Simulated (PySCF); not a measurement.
# Computed structure and properties of [ThH3(H2O)]+

System: [ThH3(H2O)]+ (singlet); start: template (Cs). Method: PySCF 2.14.0, RKS PBE0, Th Stuttgart RSC 1997 with ECP60, H def2-SVP, O def2-SVP; non-relativistic Hamiltonian with scalar-relativistic core potentials where named; density fitting; no spin-orbit coupling.

Input of the relaxation:

```python
mol = gto.M(atom='''
Th     0.09896    -0.09896     0.09896
H      1.37256     1.17464     1.37256
H     -1.17464    -1.37256     1.37256
H      1.37256    -1.37256    -1.17464
O     -1.32474     1.32474    -1.32474
H     -1.66544     2.20994    -1.12094
H     -1.66544     1.12094    -2.20994''',
    basis={'Th': 'Stuttgart RSC 1997', 'H': 'def2-SVP', 'O': 'def2-SVP'},
    ecp={'Th': 'Stuttgart RSC 1997'},
    charge=1, spin=0)
mf = dft.RKS(mol, xc='PBE0')
mf.grids.atom_grid = (50, 194)  # f atoms: unpruned, at least (60, 302)
mf = mf.density_fit()  # fitting sets: Th AutoAux, H def2-universal-JKFIT, O def2-universal-JKFIT
mf.conv_tol = 1e-08; mf.max_cycle = 55
mf.kernel(dm0)  # dm0: converged density of the start geometry
# quasi-Newton relaxation in Cartesian coordinates to a largest gradient under 0.00045 Eh/bohr, steps kept in the point group
```

Run from Python with OMP_NUM_THREADS=2; the lines above give its settings. Where DIIS fails, smearing, a level shift and second-order steps follow.
It took 76 s on 2 threads of Intel(R) Xeon(R) Platinum 8488C (Sapphire Rapids), on a shared host, from the converged density of the start.

Course of the relaxation:

```json
{"step": "0", "energy above end (eV)": "0.5000", "largest force component within the symmetry (eV/Å)": "1.068"}
{"step": "1", "energy above end (eV)": "0.2071", "largest force component within the symmetry (eV/Å)": "0.711"}
{"step": "2", "energy above end (eV)": "0.0049", "largest force component within the symmetry (eV/Å)": "0.107"}
{"step": "3", "energy above end (eV)": "0.0012", "largest force component within the symmetry (eV/Å)": "0.027"}
{"step": "4", "energy above end (eV)": "0.0009", "largest force component within the symmetry (eV/Å)": "0.034"}
{"step": "5", "energy above end (eV)": "0.0006", "largest force component within the symmetry (eV/Å)": "0.012"}
{"step": "6", "energy above end (eV)": "0.0003", "largest force component within the symmetry (eV/Å)": "0.011"}
{"step": "7", "energy above end (eV)": "0.0000", "largest force component within the symmetry (eV/Å)": "0.009"}
{"step": "8", "energy above end (eV)": "0.0000", "largest force component within the symmetry (eV/Å)": "0.007"}
```

Relaxed geometry (Cs):

```xyz
7

Th    0.1573   -0.1122    0.1122
H     1.2821    1.0475    1.3054
H    -1.0579   -1.2430    1.2430
H     1.2821   -1.3054   -1.0475
O    -1.3202    1.3088   -1.3088
H    -1.6647    2.1935   -1.0970
H    -1.6647    1.0970   -2.1935
```

```tsv
contact	Å
Th1–H2 (H)	2.008
Th1–H3 (H)	2.008
Th1–H4 (H)	2.008
Th1–O5 (H2O)	2.494
```

On the finer grid (75, 302):

```yaml
HOMO: -12.23 eV
LUMO: -6.47 eV
Dipole_about_the_centre_of_mass: 7.07 D
Set_of_Mulliken_populations_of_Th1_outside_the_core_potential: s 4.59, p 12.20, d 11.81, f 0.38
D3_BJ_dispersion_energy_not_in_the_energies: -0.085 eV
```

```
atom  Mulliken (e)  Löwdin (e)  spin (e)
 Th1          1.03        0.58      0.00
  H2         -0.10       -0.03      0.00
  H3         -0.10       -0.03      0.00
  H4         -0.10       -0.03      0.00
  O5         -0.29        0.16      0.00
  H6          0.27        0.18      0.00
  H7          0.27        0.18      0.00
```

On the grid (50, 194), as all that follows. Harmonic modes: a minimum; lowest 65 cm⁻¹ (negative: unstable), highest 3833 cm⁻¹, zero-point energy 1.088 eV.

Taking off one H (charge -1, singlet; the rest: singlet) in vacuum, both parts rigid, costs 14.92 eV; the small basis without counterpoise inflates it. Most of it is the attraction of opposite charges; other ways to part are cheaper, and one spin state was tried for the rest.

Rigid scan of H along the line from its metal:

```json
{"distance to H2 (Å)": "1.71", "energy (eV)": "0.613"}
{"distance to H2 (Å)": "1.81", "energy (eV)": "0.243"}
{"distance to H2 (Å)": "1.91", "energy (eV)": "0.054"}
{"distance to H2 (Å)": "2.01", "energy (eV)": "0.000"}
{"distance to H2 (Å)": "2.11", "energy (eV)": "0.044"}
{"distance to H2 (Å)": "2.21", "energy (eV)": "0.160"}
{"distance to H2 (Å)": "2.41", "energy (eV)": "0.529"}
{"distance to H2 (Å)": "2.71", "energy (eV)": "1.240"}
{"distance to H2 (Å)": "3.11", "energy (eV)": "2.211"}
{"distance to H2 (Å)": "3.61", "energy (eV)": "3.235"}
```

Taking off one H2O (charge 0, singlet; the rest: singlet) in vacuum, both parts rigid, costs 2.11 eV; the small basis without counterpoise inflates it.

Rigid scan of H2O along the line from its metal:

(distance to O5 (Å), energy (eV)): (2.19, 0.434), (2.29, 0.164), (2.39, 0.035), (2.49, 0.000), (2.59, 0.027), (2.69, 0.094), (2.89, 0.288), (3.19, 0.609), (3.59, 0.974), (4.09, 1.302)

One start shape was tried, so this needn't be the lowest isomer.

No other spin state of this charge was computed.
